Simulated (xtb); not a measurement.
F₃Ge, charge +1, singlet, at a GFN2-xTB geometry (a state made from the parent by changing its charge). Base run: GFN2-xTB (xtb).

Geometry (Å):
```xyz
4

F     -1.0696    -1.2973     0.0373
Ge     0.0000     0.0000     0.0000
F      1.6585    -0.2779    -0.0228
F     -0.5889     1.5752    -0.0146
```
Charge +1, spin multiplicity 1.
All else is at xtb's defaults.
Base energy -15.63149 Eh.

Variants of this job, named by their change:

```csv
change,ΔE vs base (kJ/mol),HOMO-LUMO gap (eV),G_solv (kcal/mol),SCF cycles
base,0.00,4.07,-,13
gbsa = water,?,4.07,?,13
file = coord,0.00,4.07,-,13
alpb = acetone,-197.6,4.07,-47.29,13
alpb = cs2,?,4.07,?,13
gbsa = thf,-214.3,4.07,-51.27,13
alpb = ch2cl2,-210.8,4.07,-50.41,13
```

Some entries are withheld; supply them.


- gbsa = water, ΔE vs base (kJ/mol): -221.2
- gbsa = water, G_solv (kcal/mol): -52.94
- alpb = cs2, ΔE vs base (kJ/mol): -170.9
- alpb = cs2, G_solv (kcal/mol): -40.85

ALPB and GBSA are two models with their own fitted parameters for each solvent, which aren't always the measured dielectric constant.
